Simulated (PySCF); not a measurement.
Isomers of CH8GeN2, one conformer each; single-point electronic energies without zero-point terms and without any empirical dispersion term.

All values: PBE0/pcSseg-1 (PySCF, non-relativistic), each on one gas-phase PBE0-D3(BJ)/def2-SVP geometry that isn't relaxed in the solvent. The solvent is an IEF-PCM continuum (van der Waals radii × 1.2). Only the electrostatic response of the medium enters. Spin–orbit coupling is left out although an atom past zinc is present.

```
              isomer  relative energy, gas (kcal/mol)  dipole (D)
`[NH](C)[GeH2][NH2]`                              0.0        1.31
 `N[CH2][GeH2][NH2]`                              6.4        0.49
```

**Question.** How do the relative energies look in chloroform (ε = 4.711)?

**Answer.** 
| isomer | relative energy, solvent (kcal/mol) | E(solvent) − E(gas) (kcal/mol) | dipole in solvent (D) |
| --- | --- | --- | --- |
| `[NH](C)[GeH2][NH2]` | 0.0 | -3.4 | 1.55 |
| `N[CH2][GeH2][NH2]` | 6.0 | -3.9 | 0.58 |

The order is unchanged. Conformers: `[CH3:1][NH:2][GeH2:3][NH2:4]` with C1–N2–Ge3–N4 49°, N2–Ge3–N4–H -155° and 76°; `[NH2:1][CH2:2][GeH2:3][NH2:4]` with H–N1–C2–Ge3 180° and 62°, N1–C2–Ge3–N4 -36°, C2–Ge3–N4–H 82° and -155°. `N[CH2][GeH2][NH2]` gains most from the continuum, while `[NH](C)[GeH2][NH2]` has the largest gas-phase dipole. The gains span 0.5 kcal/mol, the gas-phase energies 6.4 kcal/mol.

Time and hardware: 4 timed runs behind this (PBE0/pcSseg-1 NMR shielding; inputs of 12 atoms) needed 19 to 34 s of wall time each, on one thread of Arm Neoverse N1 or Intel Xeon at 2.5 GHz. The hosts were shared with other jobs.
